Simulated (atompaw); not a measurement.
## Cutoff test, neodymium (Nd), PAW (atompaw)

neodymium, PAW, made with atompaw 4.2.0.5 (PBEsol, scalar-relativistic). Core [Kr] 4d10, reference 4f4 5s2 5p6 5d0 6s2 6p0. Waves: 5s (bound): rc 2.20 bohr; 6s (bound): rc 2.55 bohr; 5p (bound): rc 2.55 bohr; 6p (bound, empty): rc 2.55 bohr; 5d (bound, empty): rc 2.55 bohr; 5d channel at 2.4 Ry: rc 2.32 bohr; 4f (bound): rc 1.90 bohr; 4f channel at 2.15 Ry: rc 1.90 bohr. Local part: bessel scheme, radius 2.15 bohr. Core correction: smooth core density matched at 2.05 bohr. Augmentation charge: sinc compensation charge, radius 2.50 bohr; PAW radius 2.55 bohr; waves and projectors: custom rrkj vanderbiltortho.

The pseudo-atom Hamiltonian at the reference potential is diagonalised in spherical Bessel functions j_l(qr) that vanish at 20 bohr, with q² up to the cutoff. All-electron valence levels (Ry): 5s -2.9760, 6s -0.2588, 5p -1.6242, 6p -0.0894, 5d -0.1421, 4f -0.1314.

**Question.** How do the lowest levels (Ry) of each channel move with the cutoff, and are there ghosts?

**Answer.**

| cutoff (Ry) | s #1 | s #2 | s #3 | p #1 | p #2 | d #1 | d #2 | f #1 | f #2 | Σ f·Δε (mRy) |
| --- | --- | --- | --- | --- | --- | --- | --- | --- | --- | --- |
| 8 | -2.9667 | -0.2436 | 0.0072 | -1.6088 | -0.0799 | -0.1249 | 0.0483 | 0.0912 | 0.1995 | 1031.4 |
| 12 | -2.9756 | -0.2568 | 0.0046 | -1.6235 | -0.0852 | -0.1404 | 0.0466 | 0.0912 | 0.1995 | 899.3 |
| 18 | -2.9758 | -0.2587 | 0.0042 | -1.6240 | -0.0891 | -0.1420 | 0.0464 | 0.0911 | 0.1992 | 891.9 |
| 25 | -2.9760 | -0.2587 | 0.0042 | -1.6242 | -0.0893 | -0.1421 | 0.0464 | -0.0316 | 0.0917 | 399.6 |
| 35 | -2.9760 | -0.2588 | 0.0042 | -1.6242 | -0.0894 | -0.1421 | 0.0464 | -0.1299 | 0.0915 | 6.1 |
| 45 | -2.9760 | -0.2588 | 0.0042 | -1.6242 | -0.0894 | -0.1421 | 0.0464 | -0.1308 | 0.0915 | 2.5 |
| 55 | -2.9760 | -0.2588 | 0.0042 | -1.6242 | -0.0894 | -0.1421 | 0.0464 | -0.1312 | 0.0915 | 1.0 |
| 70 | -2.9760 | -0.2588 | 0.0042 | -1.6242 | -0.0894 | -0.1421 | 0.0464 | -0.1313 | 0.0915 | 0.4 |
| 400 | -2.9760 | -0.2588 | 0.0042 | -1.6242 | -0.0894 | -0.1421 | 0.0464 | -0.1314 | 0.0915 | 0.0 |

Result: no extra level below or beside the all-electron valence levels (s, p, d, f tested); 10 mRy is reached at 35 Ry and 1 mRy at 55 Ry.

The atompaw run behind this took 12 s of wall time on one thread (processor not recorded).
